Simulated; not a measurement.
Trend from Tl2+ to U2+: ionisation energy by Delta-SCF between NIST ground configurations, and size. Calculated with a radial shooting solver on a logarithmic mesh with Libxc functionals: scalar-relativistic Kohn-Sham, PBE, spin-polarised, spherical densities, finite nucleus; open shells are filled with parallel spins first (spin-orbit coupling, left out, can overturn this in heavy ions); Fermi nuclear charge, rms radius of each element as measured or else 0.836 A^(1/3) + 0.57 fm.

species       configuration  IE (eV)  NIST (eV)       kind  -e(HOMO) (eV)  outermost  <r> outermost (bohr)
Tl2+     [Xe] 4f14 5d10 6s1   30.355     29.852       exp.    25.791 (6s)         6s                  2.27
Pb2+                   [Hg]   32.147     31.937       exp.    27.429 (6s)         6s                  2.18
Bi2+               [Hg] 6p1   23.560     25.571       exp.    19.594 (6p)         6p                  2.62
Po2+               [Hg] 6p2   26.099         27  semi-emp.    21.862 (6p)         6p                  2.47
At2+               [Hg] 6p3   28.505      26.58  semi-emp.    24.017 (6p)         6p                  2.34
Rn2+               [Hg] 6p4   28.529         29  semi-emp.    24.098 (6p)         6p                  2.25
Fr2+               [Hg] 6p5   31.117         34  semi-emp.    26.432 (6p)         6p                  2.15
Ra2+                   [Rn]   33.593         31     theory    28.664 (6p)         6p                  2.06
Ac2+               [Rn] 7s1   17.696      17.44  semi-emp.    14.990 (7s)         7s                  3.69
Th2+           [Rn] 5f1 6d1   17.841      18.32  semi-emp.    14.047 (5f)         6d                  2.85
Pa2+           [Rn] 5f2 6d1   18.270       18.6  semi-emp.    14.480 (6d)         6d                  2.78
U2+                [Rn] 5f4   20.172       19.8       exp.    14.126 (5f)         6p                  1.85

Reference values: NIST Atomic Spectra Database (exp. = measured, semi-emp. = semi-empirical, theory = theoretical value adopted there). Open shells are spherical and high-spin; term and fine-structure splittings are not resolved. Spin-orbit splitting is averaged out at the scalar-relativistic level.

Run times: 24 timed runs behind this took 0.28 to 0.35 s of wall time each (median 0.31 s), on one thread (processor not recorded).
